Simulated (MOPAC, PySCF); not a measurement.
[Hf(OCH3)3(OH)], neutral singlet in the gas phase. 

Cartesian coordinates (Å):
```xyz
18

Hf     0.1615     0.3928     0.3902
O      0.2044    -0.0855     2.2702
C      0.2308    -0.4341     3.6118
H     -0.7925    -0.5525     4.0154
H      0.7427     0.3383     4.2161
H      0.7651    -1.3903     3.7670
O     -1.6856     0.5004    -0.1949
C     -2.9989     0.6068    -0.6268
H     -3.6454     1.0401     0.1594
H     -3.4143    -0.3830    -0.8943
H     -3.0763     1.2554    -1.5196
O      1.0737    -0.9801    -0.6338
C      1.7387    -1.9367    -1.3851
H      2.3665    -1.4681    -2.1664
H      1.0265    -2.6164    -1.8899
H      2.4001    -2.5560    -0.7502
O      1.0381     2.1038     0.1237
H      1.4718     2.9487     0.0162
```
Charge 0, multiplicity 1.

All levels are single points at this geometry (r2SCAN-D4/def2-SVP); Pople sets use spherical d functions. Orbital energies aren't observables, and empty levels follow the basis.

HF/6-31G* (LANL2DZ on Hf) in PySCF gives HOMO (eV) = -11.23.

Estimate the HOMO (eV) from each of these levels: B3LYP-D3(BJ)/def2-TZVP in PySCF; TPSSh-D3(BJ)/def2-TZVP in PySCF; B3LYP/6-31G* (LANL2DZ on Hf) in PySCF; B3LYP/LANL2DZ in PySCF; PBE/6-31G* (LANL2DZ on Hf) in PySCF; SVWN5/6-31G* (LANL2DZ on Hf) in PySCF; PM6 in MOPAC; PM7 in MOPAC.


| level | HOMO (eV) |
|---|---|
| B3LYP-D3(BJ)/def2-TZVP in PySCF | -7.27 |
| TPSSh-D3(BJ)/def2-TZVP in PySCF | -6.68 |
| B3LYP/6-31G* (LANL2DZ on Hf) in PySCF | -6.99 |
| B3LYP/LANL2DZ in PySCF | -6.95 |
| PBE/6-31G* (LANL2DZ on Hf) in PySCF | -5.71 |
| SVWN5/6-31G* (LANL2DZ on Hf) in PySCF | -5.82 |
| PM6 in MOPAC | -9.52 |
| PM7 in MOPAC | -10.36 |
